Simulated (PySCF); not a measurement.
## Heavy-atom effects in trans-RuH2(CO)4, C4H2O4Ru

Geometry:
```json
{"atom": "Ru1", "x (Å)": "0.009", "y (Å)": "-0.007", "z (Å)": "0.003"}
{"atom": "H2", "x (Å)": "0.029", "y (Å)": "-0.005", "z (Å)": "1.669"}
{"atom": "H3", "x (Å)": "-0.012", "y (Å)": "-0.008", "z (Å)": "-1.664"}
{"atom": "C4", "x (Å)": "1.943", "y (Å)": "-0.020", "z (Å)": "-0.036"}
{"atom": "O5", "x (Å)": "3.080", "y (Å)": "-0.029", "z (Å)": "-0.064"}
{"atom": "C6", "x (Å)": "-1.926", "y (Å)": "0.004", "z (Å)": "0.009"}
{"atom": "O7", "x (Å)": "-3.064", "y (Å)": "0.008", "z (Å)": "0.007"}
{"atom": "C8", "x (Å)": "0.021", "y (Å)": "1.928", "z (Å)": "0.016"}
{"atom": "O9", "x (Å)": "0.030", "y (Å)": "3.065", "z (Å)": "0.028"}
{"atom": "C10", "x (Å)": "-0.002", "y (Å)": "-1.942", "z (Å)": "0.022"}
{"atom": "O11", "x (Å)": "-0.008", "y (Å)": "-3.079", "z (Å)": "0.039"}
```

Level of theory for the GIAO shieldings: PBE0/pcSseg-1 (x2c-TZVPall-2c with s functions decontracted on Ru), no solvent, Gaussian nuclear model, PBE0-D3(BJ)/def2-SVP geometry (PySCF 2.14 with density-fitted X2C routines).

Equivalent atoms are averaged.

Isotropic shieldings, SFX2C-1e:
```csv
atoms,σ (ppm)
Ru1,855
O5/O7/O9/O11,-97.5
C4/C6/C8/C10,-35.4
H2/H3,33.58
```

(1) Give the shieldings of the two-component calculation and the changes.

(2) How much does spin–orbit coupling lower the total energy, and what happens to the HOMO–LUMO gap?

Results:

(1) 
| atoms | place against the nearest atom past Zn | spin change | σ, full (ppm) |
| --- | --- | --- | --- |
| Ru1 | itself | +547 | 1402 |
| O5/O7/O9/O11 | 2 bonds away | +0.8 | -96.7 |
| C4/C6/C8/C10 | bonded | +11.7 | -23.7 |
| H2/H3 | bonded | +2.40 | 35.98 |

Spin change: spin–orbit X2C less spin-free X2C; at a heavy nucleus it also holds the spin-dependent field terms, which shield all compounds of the element alike (a few ppm at F already). Among H and C the largest spin change is at C4/C6/C8/C10 (bonded): shielded by 11.7 ppm, so its chemical shift falls against a spin-free estimate.

(2) With screened-nuclear spin–orbit coupling the energy falls by 9.7 eV, nearly all of it in the cores of the heavy atoms; the gap stays at 6.02 eV.

Cost: of two timed runs behind this (inputs of 11 atoms), the shorter needed 96 s of wall time and the longer 5.2 min, on one thread of Arm Neoverse V2. The hosts were shared with other jobs.
